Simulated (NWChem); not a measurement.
System: C$_{2}$H$_{9}$BS; SMILES of its parts B.CSC

NWChem printed, in part:

```
             Northwest Computational Chemistry Package (NWChem) 7.3.0
             --------------------------------------------------------

                             Geometry "geometry" -> ""
                             -------------------------

 Output coordinates in angstroms (scale by  1.889725989 to convert to a.u.)

  No.       Tag          Charge          X              Y              Z
 ---- ---------------- ---------- -------------- -------------- --------------
    1 B                    5.0000    -0.00255100     1.79414500     0.28762500
    2 H                    1.0000    -1.02431400     2.28455200    -0.16605500
    3 H                    1.0000    -0.00250600     1.61908800     1.49804500
    4 H                    1.0000     1.01807100     2.28721800    -0.16573900
    5 C                    6.0000    -1.38306600    -0.81097500     0.31050600
    6 S                   16.0000    -0.00009800     0.01415400    -0.49245500
    7 C                    6.0000     1.38500900    -0.80721900     0.31067200
    8 H                    1.0000    -1.31351000    -0.67703500     1.39929800
    9 H                    1.0000    -1.39821600    -1.87536900     0.03873800
   10 H                    1.0000    -2.29460800    -0.32188000    -0.05744300
   11 H                    1.0000     1.31503500    -0.67334700     1.39944800
   12 H                    1.0000     2.29527700    -0.31575300    -0.05728100
   13 H                    1.0000     1.40299200    -1.87160200     0.03902300

 Effective nuclear repulsion energy (a.u.)     174.0772203275

                                 NWChem DFT Module
                                 -----------------

 Summary of "ao basis" -> "ao basis" (spherical)
 ------------------------------------------------------------------------------
       Tag                 Description            Shells   Functions and Types
 ---------------- ------------------------------  ------  ---------------------
 B                           6-31g*                  6       14   3s2p1d
 H                           6-31g*                  2        2   2s
 C                           6-31g*                  6       14   3s2p1d
 S                           6-31g*                  8       18   4s3p1d

            General Information
            -------------------
          SCF calculation type: DFT
          Wavefunction type:  closed shell.
          No. of atoms     :    13
          No. of electrons :    42
           Alpha electrons :    21
            Beta electrons :    21
          Charge           :     0
          Spin multiplicity:     1
          Use of symmetry is: off; symmetry adaption is: off
          Maximum number of iterations: 150
          AO basis - number of functions:    78
                     number of shells:    44
          Convergence on energy requested:  1.00D-06
          Convergence on density requested:  1.00D-05
          Convergence on gradient requested:  5.00D-04

              XC Information
              --------------
                         PBE0 Method XC Functional
                     Hartree-Fock (Exact) Exchange  0.250
          PerdewBurkeErnzerhof Exchange Functional  0.750
            Perdew 1991 LDA Correlation Functional  1.000 local
           PerdewBurkeErnz. Correlation Functional  1.000 non-local

             Grid Information
             ----------------
          Grid used for XC integration:  medium
          Radial quadrature: Mura-Knowles
          Angular quadrature: Lebedev.
          Tag              B.-S. Rad. Rad. Pts. Rad. Cut. Ang. Pts.
          ---              ---------- --------- --------- ---------
          B                   0.85       49          10.0       434
          H                   0.35       45          11.0       434
          C                   0.70       49          10.0       434
          S                   1.00       88           8.0       590
          Grid pruning is: on
          Number of quadrature shells:   640
          Spatial weights used:  Erf1

      Superposition of Atomic Density Guess
      -------------------------------------

 Sum of atomic energies:        -501.78637060

      Non-variational initial energy
      ------------------------------

 Total energy =    -504.053340
 1-e energy   =   -1033.075227
 2-e energy   =     354.944666
 HOMO         =      -0.303090
 LUMO         =       0.081159

[...]

                         DFT ENERGY GRADIENTS

    atom               coordinates                        gradient
                 x          y          z           x          y          z
   1 B      -0.004821   3.390442   0.543532    0.000004  -0.002995  -0.000630
   2 H      -1.935673   4.317177  -0.313798   -0.003180   0.001182  -0.001691
   3 H      -0.004736   3.059633   2.830895   -0.000000  -0.000384   0.003719
   4 H       1.923875   4.322215  -0.313201    0.003178   0.001191  -0.001689
   5 C      -2.613616  -1.532521   0.586771    0.002894   0.001475  -0.001351
   6 S      -0.000185   0.026747  -0.930605   -0.000000  -0.000427   0.001891
   7 C       2.617288  -1.525423   0.587085   -0.002899   0.001468  -0.001352
   8 H      -2.482174  -1.279411   2.644290    0.000461   0.000737   0.003661
   9 H      -2.642245  -3.543934   0.073204    0.000354  -0.003551  -0.001439
  10 H      -4.336180  -0.608265  -0.108552   -0.002755   0.002057  -0.001670
  11 H       2.485056  -1.272441   2.644573   -0.000463   0.000736   0.003662
  12 H       4.337445  -0.596687  -0.108245    0.002752   0.002065  -0.001671
  13 H       2.651270  -3.536815   0.073743   -0.000345  -0.003554  -0.001439
```

Level: PBE0/6-31G* (spherical d). Coordinates come from a PBE0/def2-SVP optimisation.

Problem. Which NWChem input produces such a log?

Solution. This is not unique; one that fits is the input that was run:
```
start job
memory heap 200 mb stack 900 mb global 1100 mb
geometry units angstroms noautosym nocenter noautoz
  B     -0.002551     1.794145     0.287625
  H     -1.024314     2.284552    -0.166055
  H     -0.002506     1.619088     1.498045
  H      1.018071     2.287218    -0.165739
  C     -1.383066    -0.810975     0.310506
  S     -0.000098     0.014154    -0.492455
  C      1.385009    -0.807219     0.310672
  H     -1.313510    -0.677035     1.399298
  H     -1.398216    -1.875369     0.038738
  H     -2.294608    -0.321880    -0.057443
  H      1.315035    -0.673347     1.399448
  H      2.295277    -0.315753    -0.057281
  H      1.402992    -1.871602     0.039023
end
basis spherical
  B library 6-31g*
  H library 6-31g*
  C library 6-31g*
  S library 6-31g*
end
dft
  xc pbe0
  iterations 150
end
task dft gradient
```
